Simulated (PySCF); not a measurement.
The aim was a calculation of vanadium atom (V), quartet (typed) with PBE/6-31G (PySCF).

PySCF was given this input:
```python
from pyscf import gto, scf, dft

mol = gto.M(
    atom='''
V     0.000000    0.000000    0.000000
''',
    basis='6-31g',
    charge=0,
    spin=3,
    verbose=4,
)

mf = dft.UKS(mol)
mf.xc = 'pbe,lyp'
mf.kernel()
```

Output, abridged:

```
cycle= 8 E= -943.598170234683  delta_E= -0.00548  |g|= 0.0529  |ddm|= 0.381
cycle= 9 E= -943.59887223748  delta_E= -0.000702  |g|= 0.0375  |ddm|= 0.0487
cycle= 10 E= -943.599563707904  delta_E= -0.000691  |g|= 0.0123  |ddm|= 0.0715
cycle= 11 E= -943.599639965051  delta_E= -7.63e-05  |g|= 0.00533  |ddm|= 0.0376
cycle= 12 E= -943.599655442355  delta_E= -1.55e-05  |g|= 0.0021  |ddm|= 0.0117
cycle= 13 E= -943.5996578388  delta_E= -2.4e-06  |g|= 0.000798  |ddm|= 0.00962
cycle= 14 E= -943.599660150163  delta_E= -2.31e-06  |g|= 0.000307  |ddm|= 0.0126
cycle= 15 E= -943.599663033831  delta_E= -2.88e-06  |g|= 0.000694  |ddm|= 0.0202
cycle= 16 E= -943.599661235358  delta_E= 1.8e-06  |g|= 0.000696  |ddm|= 0.00798
cycle= 17 E= -943.599657061568  delta_E= 4.17e-06  |g|= 0.000627  |ddm|= 0.0447
cycle= 18 E= -943.599657240297  delta_E= -1.79e-07  |g|= 0.000402  |ddm|= 0.00686
cycle= 19 E= -943.599657621161  delta_E= -3.81e-07  |g|= 0.000447  |ddm|= 0.0122
cycle= 20 E= -943.599657540674  delta_E= 8.05e-08  |g|= 0.000201  |ddm|= 0.0101
cycle= 21 E= -943.599657667077  delta_E= -1.26e-07  |g|= 9.29e-05  |ddm|= 0.0027
cycle= 22 E= -943.599657488352  delta_E= 1.79e-07  |g|= 7.33e-05  |ddm|= 0.00269
cycle= 23 E= -943.599657486808  delta_E= 1.54e-09  |g|= 5.27e-05  |ddm|= 0.00149
cycle= 24 E= -943.599657660154  delta_E= -1.73e-07  |g|= 5.12e-05  |ddm|= 0.00188
cycle= 25 E= -943.599658335053  delta_E= -6.75e-07  |g|= 5.13e-05  |ddm|= 0.00712
cycle= 26 E= -943.599661463842  delta_E= -3.13e-06  |g|= 5.78e-05  |ddm|= 0.0342
cycle= 27 E= -943.599661724729  delta_E= -2.61e-07  |g|= 5.17e-05  |ddm|= 0.00311
cycle= 28 E= -943.599662764529  delta_E= -1.04e-06  |g|= 4.81e-05  |ddm|= 0.0121
cycle= 29 E= -943.599664585638  delta_E= -1.82e-06  |g|= 5.54e-05  |ddm|= 0.0224
cycle= 30 E= -943.599665456896  delta_E= -8.71e-07  |g|= 7.78e-05  |ddm|= 0.011
cycle= 31 E= -943.599666008864  delta_E= -5.52e-07  |g|= 6.68e-05  |ddm|= 0.00854
cycle= 32 E= -943.599666179309  delta_E= -1.7e-07  |g|= 0.000258  |ddm|= 0.00619
cycle= 33 E= -943.599667510392  delta_E= -1.33e-06  |g|= 5.02e-05  |ddm|= 0.0175
cycle= 34 E= -943.599667809748  delta_E= -2.99e-07  |g|= 0.000106  |ddm|= 0.00466
cycle= 35 E= -943.599667544375  delta_E= 2.65e-07  |g|= 4.24e-05  |ddm|= 0.00417
cycle= 36 E= -943.599667337909  delta_E= 2.06e-07  |g|= 0.000168  |ddm|= 0.0065
cycle= 37 E= -943.599669227687  delta_E= -1.89e-06  |g|= 5.77e-05  |ddm|= 0.0321
cycle= 38 E= -943.599669532836  delta_E= -3.05e-07  |g|= 4.58e-05  |ddm|= 0.00515
cycle= 39 E= -943.599670016657  delta_E= -4.84e-07  |g|= 5.23e-05  |ddm|= 0.00816
cycle= 40 E= -943.599670471035  delta_E= -4.54e-07  |g|= 4.03e-05  |ddm|= 0.00919
cycle= 41 E= -943.599671034683  delta_E= -5.64e-07  |g|= 8.8e-05  |ddm|= 0.00877
cycle= 42 E= -943.599671245023  delta_E= -2.1e-07  |g|= 4.11e-05  |ddm|= 0.00514
cycle= 43 E= -943.59967138832  delta_E= -1.43e-07  |g|= 4.66e-05  |ddm|= 0.00221
cycle= 44 E= -943.599671045751  delta_E= 3.43e-07  |g|= 3.82e-05  |ddm|= 0.00524
cycle= 45 E= -943.599671902293  delta_E= -8.57e-07  |g|= 3.82e-05  |ddm|= 0.0165
cycle= 46 E= -943.599672128433  delta_E= -2.26e-07  |g|= 4.37e-05  |ddm|= 0.00348
cycle= 47 E= -943.59967223955  delta_E= -1.11e-07  |g|= 3.93e-05  |ddm|= 0.00214
cycle= 48 E= -943.599672054125  delta_E= 1.85e-07  |g|= 4.06e-05  |ddm|= 0.00399
cycle= 49 E= -943.599671949362  delta_E= 1.05e-07  |g|= 3.81e-05  |ddm|= 0.00211
cycle= 50 E= -943.59967185661  delta_E= 9.28e-08  |g|= 3.68e-05  |ddm|= 0.00268
SCF not converged.
SCF energy = -943.59967185661 after 50 cycles  <S^2> = 3.752212  2S+1 = 4.0011058
```

Find the mistake and give the fix.

The correlation part of another functional was typed: 'pbe,lyp' is PBE exchange with LYP correlation, which PySCF accepts. The `SCF not converged.` is no sign of this mistake: the gradient stalls just above its threshold (3.68e-05 against 3.16e-05), as often happens for an atom with a partly filled d shell. Mend: 'pbe'.
```diff
 mf = dft.UKS(mol)
-mf.xc = 'pbe,lyp'
+mf.xc = 'pbe'
 mf.kernel()
```
The mended run converges, only narrowly (|g| = 3.06e-05), to -943.54616 Eh. Its unrestricted solution is somewhat spin-contaminated (<S^2> = 3.872, against 3.75 for a pure quartet).
